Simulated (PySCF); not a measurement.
## The second ionisation energy along the noble gases

Calculated with PySCF 2.14 from differences of total energies of unrestricted determinants, without spin-orbit coupling. Values in eV. The last column holds reference values (NIST; (s) semi-empirical, (t) theoretical, else measured). Unmarked ones compare directly (S terms, centres of terms, or small fine structure); those marked * lie between the lowest fine-structure levels and include a spin-orbit shift.

```csv
element,configurations,PBE,PBE0,r2SCAN,MP2 (valence),SCS-MP2 (valence),CCSD (valence),reference
"Ne (aug-cc-pCVTZ-DK, spin-free X2C)",[He] 2s2 2p5 → [He] 2s2 2p4,41.134,40.991,41.121,40.756,40.751,40.682,40.963 *
"Ar (aug-cc-pCVTZ-DK, spin-free X2C)",[Ne] 3s2 3p5 → [Ne] 3s2 3p4,27.589,27.598,27.658,27.361,27.360,27.326,27.630 *
"Xe (aug-cc-pwCVTZ-DK3, spin-free X2C)",[Kr] 4d10 5s2 5p5 → [Kr] 4d10 5s2 5p4,21.065,21.111,21.106,20.822,20.828,20.845,20.975 (s) *
"Rn (aug-cc-pwCVTZ-DK3, spin-free X2C)",[Xe] 4f14 5d10 6s2 6p5 → [Xe] 4f14 5d10 6s2 6p4,19.824,19.864,19.810,19.550,19.560,19.588,18.99 ± 0.06 (t) *
```

For Rn a determinant mixes LS terms or the coupling is close to jj, so these rows are model values.

"Valence" correlates the outer s and p shells and, in groups 3 to 12 and the f block, the outer d or f shell, open or full, or the next shell where the ion has no valence electron left; the wider scheme adds the next inner shell.
